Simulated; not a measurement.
# Molecular dynamics of BClFH$_{2}$N

The input (input.yaml):

```yaml
crystal:
  periodic: [false, false, false]
  atoms:
    - { symbol: B, position_ang: [0.051772, -0.04363, -0.063316] }
    - { symbol: F, position_ang: [-0.023433, -0.575734, 1.151362] }
    - { symbol: "N", position_ang: [1.261414, -0.006293, -0.747692] }
    - { symbol: H, position_ang: [2.11375, -0.378532, -0.349966] }
    - { symbol: H, position_ang: [1.355411, 0.390204, -1.671441] }
    - { symbol: Cl, position_ang: [-1.424813, 0.613984, -0.783947] }
basis:
  gaussian: { orbitals: def2-SVP }
hamiltonian:
  xc: pbe0
  dispersion: d4
md:
  timestep: 0.5
  n_steps: 250
  ensemble: nvt_nose_hoover
  temperature: 400.0
  initial_velocities: maxwell_boltzmann
  seed: 555159
  nose_hoover: { tau: 20.0, chain_length: 1 }
```

Run as:

```bash
$ dft run input.yaml --threads 2 --pin off --max-ram 3072MiB --backend cpu --events-out ev --progress --plain --runs-dir out
```

It starts from a relaxed structure.

Output, in part (step lines, the closing report, with atoms numbered from 0):

```
md step     0: t =     0.00 fs  T =   400.0 K  F+E_penalty+E_count = -17425.72879271 eV  E_kin = 0.206816 eV  conserved = -17425.52197671 eV  (25 SCF iters)
[... lines left out ...]
Total energy: -17425.69832614 eV, -640.3826019230 hartree
Atom 0 at     0.048698    -0.072416    -0.077912 Å, force    -0.114572     0.427850     0.341619 eV/Å
Atom 1 at    -0.020662    -0.568798     1.155320 Å, force    -0.044290    -0.146398    -0.186182 eV/Å
Atom 2 at     1.267351     0.013195    -0.737013 Å, force     0.776382    -0.656651    -0.046242 eV/Å
Atom 3 at     2.097144    -0.495277    -0.394288 Å, force    -0.672064     0.532756    -0.220289 eV/Å
Atom 4 at     1.355283     0.372720    -1.679374 Å, force    -0.025156    -0.042246     0.103838 eV/Å
Atom 5 at    -1.427231     0.615161    -0.784351 Å, force     0.079699    -0.115312     0.007256 eV/Å
Dipole moment:     0.539792    -0.069528    -0.309167 e Å
```

The steps, from the saved trajectory:

```tsv
time (fs)	T (K)	potential energy less start (eV)	conserved less start (meV/atom)
0	400	0.000	0.00
4	340	0.033	0.03
8	239	0.091	0.30
12	181	0.130	0.33
16	30	0.220	0.67
20	88	0.210	0.91
24	144	0.211	0.83
28	360	0.135	0.42
32	529	0.105	0.60
36	580	0.125	0.29
40	692	0.116	0.00
44	419	0.310	0.91
48	407	0.363	1.03
52	459	0.398	1.21
56	516	0.432	1.74
60	652	0.408	1.78
64	821	0.332	0.92
68	799	0.333	0.98
72	645	0.387	1.40
76	793	0.261	0.36
80	561	0.338	0.89
84	608	0.263	1.26
88	471	0.261	0.72
92	322	0.282	1.04
96	259	0.252	1.19
100	171	0.252	0.77
104	349	0.123	0.35
108	278	0.127	0.44
112	354	0.066	0.08
116	346	0.050	0.09
120	230	0.099	0.37
124	236	0.086	0.28
```

The run went to its last step. The conserved energy stayed within 2.2 meV per atom of its start (net change 0.054 meV per atom), so the integration is sound. A run of 0.12 ps of so small a system gives no equilibrium averages.

The same pairs are bonded in the first frame and the last. Pairs count as bonded within 1.25 times the sum of covalent radii (0.12 Å more for H–H).

Last frame:

```xyz
6
Properties=species:S:1:pos:R:3
B 0.049 -0.072 -0.078
F -0.021 -0.569 1.155
N 1.267 0.013 -0.737
H 2.097 -0.495 -0.394
H 1.355 0.373 -1.679
Cl -1.427 0.615 -0.784
```

The run took 3.5 min on 2 threads of Arm Neoverse V2, on a shared host, peak memory 0.13 GiB.
